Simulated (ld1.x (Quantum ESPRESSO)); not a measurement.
# Plane-wave convergence, PAW potential for manganese (Mn)

manganese (Mn), PAW, made with ld1.x (Quantum ESPRESSO) 7.5 (LDA (PZ), scalar-relativistic). Core [Ar], reference 3d6 4s1 4p0. Waves: 4s (bound): rcut 2.35, rcutus 3.10 bohr; 4s channel at 4.65 Ry: rcut 2.35, rcutus 3.10 bohr; 4p (bound, empty): rcut 3.75, rcutus 4.15 bohr; 4p channel at 1.95 Ry: rcut 3.75, rcutus 4.15 bohr; 3d (bound): rcut 1.35, rcutus 1.75 bohr; 3d channel at 0.2 Ry: rcut 1.35, rcutus 1.75 bohr. Local part: all-electron potential smoothed inside 2.15 bohr (lloc = -1). Core correction: Bessel-smoothed model core, default radius (core density twice the valence density). Augmentation charge: BG, radius 0.95 bohr.

The pseudo-atom Hamiltonian at the reference potential is diagonalised in spherical Bessel functions j_l(qr) that vanish at 20 bohr, with q² up to the cutoff. All-electron valence levels (Ry): 4s -0.3190, 4p -0.0752, 3d -0.2652.

Q: How do the lowest levels (Ry) of each channel move with the cutoff, and are there ghosts?

A:

```tsv
cutoff (Ry)	s #1	p #1	d #1	d #2	f #1	Σ f·Δε (mRy)
8	-0.3190	-0.0752	0.0549	0.1299	0.1095	1920.5
12	-0.3190	-0.0752	0.0489	0.1061	0.1095	1884.8
18	-0.3190	-0.0752	-0.1329	0.0617	0.1095	793.6
25	-0.3190	-0.0752	-0.2405	0.0602	0.1095	148.3
35	-0.3190	-0.0752	-0.2645	0.0600	0.1095	4.0
45	-0.3190	-0.0752	-0.2648	0.0600	0.1095	2.6
55	-0.3190	-0.0752	-0.2651	0.0599	0.1095	0.6
70	-0.3190	-0.0752	-0.2651	0.0599	0.1095	0.3
400	-0.3190	-0.0752	-0.2652	0.0599	0.1095	0.0
```

Result: no extra level below or beside the all-electron valence levels (s, p, d, f tested); 10 mRy is reached at 35 Ry and 1 mRy at 55 Ry.

Test run stopped at test 2 of 9 (negative rho), 1 before it not solved.

The run behind this took 2.9 s of wall time on one thread (processor not recorded).
